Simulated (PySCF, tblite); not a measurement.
Isomers of C7H5Cl. Level: GFN2-xTB in tblite, geometry and Hessian alike; calculated harmonic values, unscaled, isolated species. This tight-binding method is rough: wavenumbers can miss measured ones by several per cent, in bad cases by 10 to 20. One conformer each.

Electronic energies: PBE0/pcSseg-1 single points on the GFN2-xTB geometries (PySCF, gas phase).

```csv
SMILES,"electronic energy, lowest = 0 (kcal/mol)"
C#CC1=C[C@@H](Cl)C=C1,10.1
C=CC#CC#CCCl,36.7
Clc1ccc2c(c1)C2,0.0
```

How do GFN2-xTB zero-point energies change the relative energies?

```tsv
SMILES	ZPE (kcal/mol)	of it from modes above 1550 cm⁻¹	electronic (kcal/mol)	with ZPE, lowest = 0 (kcal/mol)	lowest mode (cm⁻¹)	rings
Clc1ccc2c(c1)C2	58.0	26.8	0.0	0.0	147	2
C#CC1=C[C@@H](Cl)C=C1	56.5	30.4	10.1	8.6	76	1
C=CC#CC#CCCl	54.9	30.6	36.7	33.5	11	0
```

The zero-point energies span 3.1 kcal/mol, from `C=CC#CC#CCCl` to `Clc1ccc2c(c1)C2`. The order is unchanged.

And how do the electronic energies of GFN2-xTB itself compare?

`Clc1ccc2c(c1)C2` 0.0; `C#CC1=C[C@@H](Cl)C=C1` 10.1; `C=CC#CC#CCCl` 37.8 kcal/mol, lowest = 0. Against the energies above, taken from the same isomer `Clc1ccc2c(c1)C2`, the largest difference is 1.1 kcal/mol.

Wall times with 13 atoms in the input, where recorded: PBE0/pcSseg-1 NMR shielding in PySCF (3 runs), 24 to 36 s each. They ran on one thread of Arm Neoverse N1 or Arm Neoverse V1 (where recorded). The times give a sense of scale. Some hosts were shared, so the times are rough.
